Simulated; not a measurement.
Question: All-electron atom: Rn II in [Hg] 6p5. Calculated with a radial shooting solver on a logarithmic mesh with Libxc functionals: scalar-relativistic Kohn-Sham, BLYP, spin-polarised, spherical densities, finite nucleus; open shells are filled with parallel spins first (spin-orbit coupling, left out, can overturn this in heavy ions); Fermi nuclear charge, rms radius 5.6915 fm. Some entries of the table are withheld. Estimate them.

orbital  occ.  eigenvalue (eV)  r(max) (bohr)
1s up       1        -98569.92       0.009128
1s down     1        -98569.90       0.009128
2s up       1        -17959.01        0.05343
2s down     1        -17959.00        0.05343
2p up       3        -15237.27        0.04490
2p down     3        -15237.25        0.04490
3s up       1        -4411.399         0.1508
3s down     1        -4411.385         0.1508
3p up       3        -3641.403         0.1519
3p down     3        -3641.387         0.1519
3d up       5        -2901.713         0.1239
3d down     5        -2901.698         0.1239
4s up       1        -1058.349         0.3375
4s down     1        -1058.325         0.3375
4p up       3        -806.1271         0.3576
4p down     3        -806.1022         0.3576
4d up       5        -528.4927         0.3621
4d down     5        -528.4650         0.3621
4f up       7        -225.8708         0.3206
4f down     7        -225.8404         0.3206
5s up       1        -210.6669         0.7195
5s down     1        -210.6017         0.7195
5p up       3        -136.9592         0.8004
5p down     3        -136.8959         0.8005
5d up       5              (1)         0.9350
5d down     5              (2)         0.9348
6s up       1         -30.8448          1.639
6s down     1         -30.3206          1.634
6p up       3         -16.0395          2.021
6p down     2         -15.4702          2.019

Answer: 
(1) 5d up eigenvalue (eV): -55.4385
(2) 5d down eigenvalue (eV): -55.3183

Timing: the calculation behind this took 0.29 s on one thread (processor not recorded).
